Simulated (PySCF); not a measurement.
**V(III): tetrahedral complexes compared**

All values are computed with PySCF: state-averaged CASSCF of the d shell with SC-NEVPT2, spin-free X2C, triple-zeta basis on the metal and double-zeta on the ligands, mean-field spin-orbit coupling; DFT geometries.

```csv
complex,point group,M–L / Å,L–M–L / °,solvent
[V(NCS)4]-,C3v,1.91,109,dichloromethane
[V(NCSe)4]-,C3v,1.91,109,dichloromethane
[VCl4]-,Td,2.23,109,dichloromethane
[V(OH)4]-,S4,1.90,103–123,dichloromethane
[V(SH)4]-,S4,2.31,108–110,dichloromethane
[V(NCO)4]-,Td,1.91,109,dichloromethane
[V(SeH)4]-,S4,2.44,108–110,dichloromethane
```

**Question.** What are the ground states and moments?

**Answer.** 
```
    complex  shell  ground state (NEVPT2)  total orbital splitting (CASSCF fit) / cm⁻¹  μeff(300 K) / μB
 [V(NCS)4]-     d2                    3A2                                         8148              2.81
[V(NCSe)4]-     d2                    3A2                                         8268              2.80
    [VCl4]-     d2                    3A2                                         5645              2.80
  [V(OH)4]-     d2          3B (from 3A2)                                        14238              2.80
  [V(SH)4]-     d2          3B (from 3A2)                                         7076              2.81
 [V(NCO)4]-     d2                    3A2                                         7764              2.80
 [V(SeH)4]-     d2          3B (from 3A2)                                         6298              2.82
```

In [V(NCS)4]-, [V(NCSe)4]-, [V(OH)4]-, [V(SH)4]-, [V(SeH)4]- the symmetry is lower than cubic, so the total splitting isn't 10Dq alone: it holds the effect of the lower symmetry too.

Timing: 7 timed runs behind this (inputs of 5 to 13 atoms) took 6.3 to 93 s of wall time each (median 28 s), on one thread of various Arm Neoverse and Intel Xeon processors. The hosts were shared with other jobs.
